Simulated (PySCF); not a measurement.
Species: C4H11GeP.
Atom-mapped SMILES: `[PH2:1][GeH2:2][CH:3]1[CH2:4][CH2:5][CH2:6]1` (hydrogens: H7, H8 on P1; H9, H10 on Ge2; H11 on C3; H12, H13 on C4; H14, H15 on C5; H16, H17 on C6)

Theory: PySCF, PBE0-D3(BJ)/def2-SVP geometry optimisation, gas phase.

Give the optimised bond lengths and angles.

```csv
bond,length (pm)
P1–Ge2,232.9
Ge2–C3,195.8
"C3–C4, C3–C6",155.1
"C4–C5, C5–C6",154.4
"P1–H7, P1–H8",143.0
"Ge2–H9, Ge2–H10",154.5
C3–H11,110.1
"C4–H12, C6–H17",110.0
"C4–H13, C6–H16",110.2
C5–H14,110.0
C5–H15,110.0
```

Bonds in one row agree within 1 pm and their mean is given. A selection of angles:
```csv
angle,degrees
Ge2–P1–H7,93.4
H7–P1–H8,93.2
P1–Ge2–C3,113.3
P1–Ge2–H9,107.9
C3–Ge2–H9,111.1
C3–Ge2–H10,108.6
H9–Ge2–H10,108.5
Ge2–C3–C4,116.0
Ge2–C3–H11,107.7
C4–C3–C6,89.8
C4–C3–H11,113.6
C3–C4–C5,89.9
C3–C4–H12,114.0
C3–C4–H13,115.7
C5–C4–H12,114.8
C5–C4–H13,114.7
H12–C4–H13,107.4
C4–C5–C6,90.4
C4–C5–H14,114.4
C4–C5–H15,114.7
H14–C5–H15,107.8
```

Dihedral angles: P1–Ge2–C3–C4 -171° (antiperiplanar); Ge2–C3–C4–C5 118° (anticlinal); C3–C4–C5–C6 1° (synperiplanar); C4–C5–C6–C3 -1° (synperiplanar); Ge2–C3–C6–C5 -118° (anticlinal). The mirror-image conformer, all signs reversed, is as good.

Ge2 (germanium bonded to C, P and 2 H) is distorted tetrahedral (angles from 107.4° to 113.3°). The 4-membered ring C3–C4–C5–C6 has internal angles of 89.8° to 90.4° (sum 360°, against 360° for a flat polygon); it is planar, 0.01 Å rms from its mean plane, widest ring torsion 1°. P1 (three-coordinate phosphorus) is pyramidal (angles 93.4°, 93.3° and 93.2°, sum 279.9°, 0.88 Å off the plane of its three neighbours).

Point group: C1 (no symmetry element, even within 0.4 Å). Not checked by PBE0-D3(BJ)/def2-SVP frequencies. The numbers are those of one conformer (H–P1–Ge2–C3 -50° and 44°, P1–Ge2–C3–C4 -171°).

Run time: the PBE0-D3(BJ)/def2-SVP geometry optimisation behind this (17 atoms in its input) took 67 s of wall time on one thread (processor not recorded).
